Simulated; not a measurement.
Saddle point of CH3Cl3FSi, doublet (SiHCl₃ ([Cl][SiH]([Cl])[Cl]) + CH₂F ([CH2][F]) → SiCl₃ ([Cl][Si]([Cl])[Cl]) + CH₃F ([CH3][F]); bonds formed: H1–C6; bonds broken: H1–Si2), PBE0-D4/def2-TZVP structure:

H1  (-0.104, -0.169, -0.038)
Si2  (0.560, 1.143, -0.688)
Cl3  (0.178, 1.179, -2.695)
Cl4  (-0.224, 2.823, 0.164)
Cl5  (2.580, 1.127, -0.400)
C6  (-0.700, -1.398, 0.748)
F7  (-0.349, -1.157, 2.018)
H8  (-0.173, -2.245, 0.315)
H9  (-1.769, -1.304, 0.577)
(Å)

Energies are electronic, without zero-point energy. Barriers and step energies count from the start structure reached by relaxing down the imaginary mode; all methods use the PBE0-D4 structures, on which another method's saddle can fall below an end. Basis: def2-TZVPP, with def2-QZVPP for the basis limit; cores frozen in the correlated methods; orbitals are unrestricted. B3LYP uses VWN-RPA correlation. Extrapolation: Hartree–Fock as exp(−7.88 √X), correlation as X^−2.97.

| method | barrier (eV) | step energy (eV) |
| --- | --- | --- |
| SPW92 | -0.129 | -0.754 |
| PBE-D4 | ? | -0.678 |
| BLYP-D4 | 0.146 | -0.644 |
| r2SCAN-D4 | 0.258 | -0.539 |
| B97M-V | 0.262 | -0.566 |
| PBE0-D4 | 0.246 | -0.588 |
| B3LYP-D4 | 0.276 | -0.580 |
| r2SCAN0-D4 | 0.361 | -0.498 |
| BHLYP-D4 | ? | -0.470 |
| CAM-B3LYP-D4 | 0.378 | -0.514 |
| wB97X-V | 0.401 | -0.476 |
| wB97M-V | 0.425 | -0.487 |
| B2PLYP | 0.390 | -0.544 |
| PBE-QIDH | 0.410 | -0.525 |
| RPA on PBE | 0.497 | -0.531 |
| HF | ? | -0.274 |
| MP2 | 0.504 | -0.560 |
| CCSD | 0.530 | -0.467 |
| CCSD(T) | 0.466 | -0.499 |

Q: Fill in the withheld barriers. (An estimate is asked for; the value comes from the calculation.)

A: By the calculation: PBE-D4 0.073; BHLYP-D4 0.466; HF 0.867 eV. Each is the energy of the saddle less that of the start structure, by the same method.

For comparison, the barrier by CCSD(T) at an estimated basis limit (MP2 extrapolated from triple and quadruple zeta, plus CCSD(T) − MP2 in triple zeta) is 0.445 eV.

No T1 diagnostic of these runs exceeds 0.013. ⟨S²⟩ of the unrestricted Hartree–Fock references: 0.75 to 0.78 (a pure state has 0.75). The end structure is not quite a true minimum (one mode of 25i cm⁻¹).

Radical steps of this kind take place in plasma deposition and etching.

Labels in which every atom is bracketed show which atoms are joined, not bond orders.

For scale, one of the runs: CCSD(T)/def2-TZVPP, 272 basis functions, launched by `dft run in.yaml --threads 5 --pin off --events-out ev --progress --plain --max-ram 66560MiB --backend cuda --devices 0, --max-vram 37GiB`. The run took 45 s on 5 CPU threads of an AMD EPYC 7R13 and a share of one NVIDIA H100 (shared host), with 0.89 GiB of host memory at its peak.
